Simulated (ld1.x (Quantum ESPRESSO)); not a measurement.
**Scattering properties, ultrasoft potential for Al (Z = 13)**

```json
{
  "Element": "Al (Z = 13)",
  "Generator": "ld1.x (Quantum ESPRESSO) 7.5",
  "Type": "ultrasoft",
  "Functional": "PBE",
  "Relativity": "scalar-relativistic",
  "Frozen core": "[Ne]",
  "Valence charge": "3",
  "Reference configuration": "3s2 3p1",
  "Partial waves": "3s (bound): rcut 2.05, rcutus 2.40 bohr; 3s channel at 2.2 Ry: rcut 2.05, rcutus 2.40 bohr; 3p (bound): rcut 2.25, rcutus 2.55 bohr; 3p channel at 0.35 Ry: rcut 2.25, rcutus 2.55 bohr; 3d channel at -0.2 Ry: rcut 1.55, rcutus 2.05 bohr",
  "Local potential": "all-electron potential smoothed inside 1.60 bohr (lloc = -1)",
  "Core correction": "Bessel-smoothed model core inside 1.15 bohr",
  "Augmentation charge": "built from norm-conserving waves at rcut, not smoothed further"
}
```

The phase is arctan(r·u′/u) with u = r·R(r), unwrapped; energies in Ry, scanned from -3 to 5 Ry. A pole is an energy at which the radial function vanishes at the test radius. The pseudo phase is shifted by a multiple of π to meet the all-electron one at the reference energy, and phase errors are pseudo minus all-electron; the curves can meet again beyond the range given. Levels narrower than the energy grid can be missing from the lists of poles.

**Question.** For each channel, where are the poles, and over which energies does the pseudopotential scatter like the atom?

**Answer.**

```
channel  radius (bohr)  reference energy (Ry)  poles, all-electron  poles, pseudo  unbroken range about the reference energy with phases within 0.05 rad  phase error 1 Ry above the reference energy (rad)
      s           2.76                  -0.57                 0.47     0.26, 1.33                                                              below 0.2                                             -0.102
      p           2.76                  -0.20                 1.23           1.23                                                              below 3.6                                             +0.000
      d           2.76                  -0.20                 2.04           2.07                                                              below 3.4                                             +0.004
```

A Bessel basis up to 400 Ry misses an occupied level by 0.22 Ry, so cutoffs and ghosts were not judged.

Phases in the p channel:

```json
{"E (Ry)": "-3.00", "all-electron": "1.340", "pseudo": "1.339"}
{"E (Ry)": "-2.52", "all-electron": "1.313", "pseudo": "1.313"}
{"E (Ry)": "-2.04", "all-electron": "1.274", "pseudo": "1.274"}
{"E (Ry)": "-1.56", "all-electron": "1.213", "pseudo": "1.213"}
{"E (Ry)": "-1.08", "all-electron": "1.096", "pseudo": "1.096"}
{"E (Ry)": "-0.60", "all-electron": "0.785", "pseudo": "0.785"}
{"E (Ry)": "-0.12", "all-electron": "-0.360", "pseudo": "-0.360"}
{"E (Ry)": "0.36", "all-electron": "-1.234", "pseudo": "-1.234"}
{"E (Ry)": "0.84", "all-electron": "-1.475", "pseudo": "-1.475"}
{"E (Ry)": "1.32", "all-electron": "-1.588", "pseudo": "-1.587"}
{"E (Ry)": "1.80", "all-electron": "-1.668", "pseudo": "-1.667"}
{"E (Ry)": "2.28", "all-electron": "-1.748", "pseudo": "-1.746"}
{"E (Ry)": "2.76", "all-electron": "-1.859", "pseudo": "-1.857"}
{"E (Ry)": "3.24", "all-electron": "-2.081", "pseudo": "-2.085"}
{"E (Ry)": "3.72", "all-electron": "-2.808", "pseudo": "-2.895"}
{"E (Ry)": "4.20", "all-electron": "-3.998", "pseudo": "-4.098"}
{"E (Ry)": "4.68", "all-electron": "-4.381", "pseudo": "-4.439"}
```

Cost: the calculation behind this took 0.86 s of wall time on one thread (processor not recorded).
